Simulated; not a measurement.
Reactions of ClFH₄OSi₂ (`F[SiH2]O[SiH2]Cl`).

Program: an electronic-structure code. Geometries: PBE0-D4/def2-TZVP. ΔE: electronic, gas phase. CCSD(T)/CBS is the MP2 limit (def2-TZVPP, def2-QZVPP) plus CCSD(T) − MP2 in def2-TZVPP, frozen cores. This one scheme is used for every species, atoms too. DFT in def2-TZVPP. B3LYP here is the variant with VWN-RPA as its local correlation; programs differ in this. No spin–orbit coupling; open shells (•) take unrestricted orbitals. Spin–orbit coupling would lower the free atoms: a little for F. Elements past krypton have def2 core potentials. Bonds to Ge, Sn, Zn are less sure, by a few kJ/mol each and by 10 to 20 or more in all where they break to atoms, as the def2 sets lack core-valence functions. Scalar relativity is left out up to krypton. Each species was taken in one conformer, which may not be the lowest.

| reaction | CCSD/CBS(def2) (kcal/mol) | PBE-D4 (kcal/mol) | HF/CBS(def2) (kcal/mol) | B3LYP-D4 (kcal/mol) |
| --- | --- | --- | --- | --- |
| `F[SiH2]O[SiH2]Cl` + `O[SiH2][O][ZnH]` → `F[SiH2][O][ZnH]` + `O[SiH2]O[SiH2]Cl` | -2.0 | -2.1 | -2.1 | -2.4 |
| `F[SiH2]O[SiH2]Cl` + `F[Si](F)(S)Cl` → `F[Si](F)(Cl)S[SiH2]Cl` + `O[SiH2]F` | 14.2 | 8.9 | 20.4 | 13.0 |
| `F[SiH2]O[SiH2]Cl` + `NC[SiH](Cl)Cl` → `F[SiH2][SiH](Cl)Cl` + `NCO[SiH2]Cl` | 47.4 | 39.6 | 48.3 | 44.4 |
| `F[SiH2]O[SiH2]Cl` + `O[SiH](F)F` → `F[SiH2]Cl` + `O[SiH](F)O[SiH2]F` | 1.1 | 1.0 | 0.8 | 1.0 |
| `F[SiH2]O[SiH2]Cl` + `[OH][SnH2][F]` → `O[SiH2]O[SiH2]Cl` + `[F][SnH2][F]` | 2.5 | 0.9 | 2.0 | 1.2 |
| `F[SiH2]O[SiH2]Cl` + `CO[SiH2]N` → `CO[SiH2]N[SiH2]Cl` + `O[SiH2]F` | 11.4 | 8.9 | 15.0 | 10.9 |
| `F[SiH2]O[SiH2]Cl` + `CC[SiH2]C` → `CC[SiH2][SiH2]F` + `CO[SiH2]Cl` | 56.5 | 48.2 | 58.6 | 53.5 |
| `F[SiH2]O[SiH2]Cl` + `O[SiH](O)F` → `O[Si](O)(F)[SiH2]Cl` + `O[SiH2]F` | 32.9 | 24.7 | 38.9 | 30.8 |
| `F[SiH2]O[SiH2]Cl` → F• + `[SiH2]O[SiH2]Cl`• | 161.1 | 157.9 | 123.9 | 156.5 |
| `F[SiH2]O[SiH2]Cl` + `[CH3][Ge]([CH3])([CH3])[F]` → `C[SiH2]O[SiH2]Cl` + `[CH3][Ge]([CH3])([F])[F]` | 14.5 | 11.1 | 13.5 | 12.5 |

Task: Give the CCSD(T)/CBS values in the same order. (Estimate.)

Result: The calculation gave: -1.9, 13.0, 46.9, 1.1, 2.4, 10.7, 55.9, 32.0, 163.2, 14.2 kcal/mol.

Largest T1 diagnostic: 0.015, for `O[SiH2][O][ZnH]`.

Wall-clock times of runs on species here (5 to 14 atoms): PBE-D4/def2-TZVPP single point (26 runs), 0.85 to 6.5 s each on 2 to 4 threads, plus one NVIDIA H100 GPU for 2 of the runs; B3LYP-D4/def2-TZVPP single point (26 runs), 1.4 to 12 s each on 2 to 4 threads, plus one NVIDIA H100 GPU for 2 of the runs; PBE0-D4/def2-TZVP relaxation (26 runs), 7.5 s to 3.2 min each on 2 to 4 threads, plus one NVIDIA H100 GPU for 3 of the runs; PBE0-D4/def2-TZVP vibrational analysis (21 runs), 9.5 s to 5.6 min each on 2 to 4 threads. They ran on various AMD EPYC, Arm Neoverse and Intel Xeon processors (where recorded). Some hosts and some GPUs were shared, so the times are rough. The program was a development build.
